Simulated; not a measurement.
All-electron atom: Tm in [Xe] 4f13 6s2. Method: Dirac Kohn-Sham, exchange-only PBE, spin-unpolarised, spherical densities, finite nucleus; open shells fill j = l - 1/2 first; Fermi nuclear charge, rms radius 5.2256 fm; computed with a radial shooting solver on a logarithmic mesh with Libxc functionals.

X-ray form factor f0, the Fourier transform of the density (f0(0) = 69):

| sin(theta)/lambda (1/angstrom) | f0 (electrons) |
|---|---|
| 0.05 | 67.717 |
| 0.1 | 64.848 |
| 0.15 | 61.552 |
| 0.2 | 58.126 |
| 0.25 | 54.644 |
| 0.3 | 51.216 |
| 0.4 | 44.920 |
| 0.5 | 39.596 |
| 0.6 | 35.135 |
| 0.8 | 28.109 |
| 1 | 23.049 |
| 1.25 | 18.908 |
| 1.5 | 16.331 |
| 2 | 12.840 |

Timing: the run behind this took 0.49 s of wall time on one thread (processor not recorded).
